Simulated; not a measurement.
Polarisabilities and homonuclear dispersion coefficients (atomic units). All-electron calculation, scalar-relativistic Kohn-Sham, LDA (Slater exchange, Perdew-Wang correlation), spin-unpolarised, spherical densities, finite nucleus; Fermi nuclear charge, rms radius of each element as measured or else 0.836 A^(1/3) + 0.57 fm. Program: a radial shooting solver on a logarithmic mesh with Libxc functionals. Response by self-consistent Sternheimer equations with the Hartree and adiabatic LDA kernel, the relativistic mass of each level held fixed and spin-orbit coupling left out. "Uncoupled" leaves out the induced potential. Quadrupole and octupole values are given only where no p, d or f shell is open.

species	configuration	alpha1 (bohr^3)	alpha1, uncoupled	alpha2 (bohr^5)	alpha3 (bohr^7)	C6	C8	recommended alpha1
Kr	[Kr]	18.08	27.79	111.0	1514	140.9	4547	16.78 +/- 0.02
Rb+	[Kr]	9.461	14.84	38.43	335.1	57.59	1278	-
Sr2+	[Kr]	5.933	9.381	18.03	115.3	29.52	501.7	-
Zr4+	[Kr]	2.987	4.744	5.926	24.22	10.75	122.8	-
Nb5+	[Kr]	2.273	3.609	3.800	13.02	7.141	69.41	-
Mo6+	[Kr]	1.783	2.826	2.556	7.487	4.945	41.59	-
Tc7+	[Kr]	1.431	2.264	1.784	4.537	3.538	26.08	-
Ru8+	[Kr]	1.170	1.847	1.282	2.866	2.599	16.96	-

Recommended values: Schwerdtfeger and Nagle, table of static dipole polarisabilities (2023 update), measured or computed.

Cost: 8 timed runs behind this needed 0.53 to 0.6 s of wall time each (median 0.55 s), on one thread (processor not recorded).
